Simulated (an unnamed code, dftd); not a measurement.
Species: H4BOF, charge 0, singlet. H4BOF (SMILES BF.O).
B3LYP-D3(BJ)/def2-TZVP minimum from the unnamed code:
```xyz
7

B     -0.6949     0.2471     0.1554
H     -0.9256     0.4024     1.3233
H     -1.5533    -0.1710    -0.5724
F      0.1624     1.1657    -0.4064
O      0.3399    -1.1974     0.2496
H      1.1212    -0.9752     0.7756
H      0.6515    -1.4042    -0.6430
```
Charge 0, spin multiplicity 1.

Property: atomisation energy (electronic, to ground-state atoms), in kcal/mol. UHF or UKS for unpaired electrons; spin-orbit terms are left out. CBS(X,Y): correlation extrapolated as X^-3, Hartree-Fock from the larger set. A bracket is a step between two methods taken in the basis named. The functionals are non-relativistic, so their misses hold any scalar relativity. 'core' is core correlation in cc-pwCVTZ, 'X2C' scalar relativity in cc-pVTZ-DK, both at CCSD(T). For partners of very few electrons the exact lower level stands in for a higher one.

Compared with CCSD(T)/CBS(cc-pVTZ,cc-pVQZ) + [CCSDT(Q) - CCSD(T)]/cc-pVDZ + core + X2C (unnamed code).

Rank these levels by how close they come to it, closest first: PBE-D3(BJ)/def2-TZVPD (unnamed code + dftd3); r2SCANh/def2-TZVPD (unnamed code); r2SCAN-D4/def2-TZVPD (unnamed code + dftd4).

r2SCAN-D4/def2-TZVPD (584.6 kcal/mol, difference -2.5), PBE-D3(BJ)/def2-TZVPD (591.0 kcal/mol, difference 3.9), r2SCANh/def2-TZVPD (579.8 kcal/mol, difference -7.3)
